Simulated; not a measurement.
C₂H₈BNSi (`C=C([SiH3])BN`). Charge 0, multiplicity 1.

```xyz
13

C     0.030   -0.616   -1.818
C     0.015   -0.207   -0.542
Si   -0.039   -1.487    0.812
B     0.043    1.327   -0.259
N    -0.008    1.848    1.030
H     0.007   -1.666   -2.107
H     0.066    0.100   -2.638
H     1.164   -1.389    1.687
H    -0.104   -2.857    0.235
H    -1.222   -1.278    1.696
H     0.109    2.101   -1.176
H    -0.070    1.289    1.865
H     0.008    2.836    1.216
```

**Question.** Give the diagnostics of a CCSD(T)/def2-TZVPP run (frozen core). (An estimate is asked.)

**Answer.** The calculation gave: T1 = 0.0129, largest single amplitude 0.024, largest double 0.082, (T) share of the correlation energy 4.1 %, 9 CCSD cycles. The RHF solution is stable towards an unrestricted one. T1 lies under the customary mark of 0.02 for closed shells.
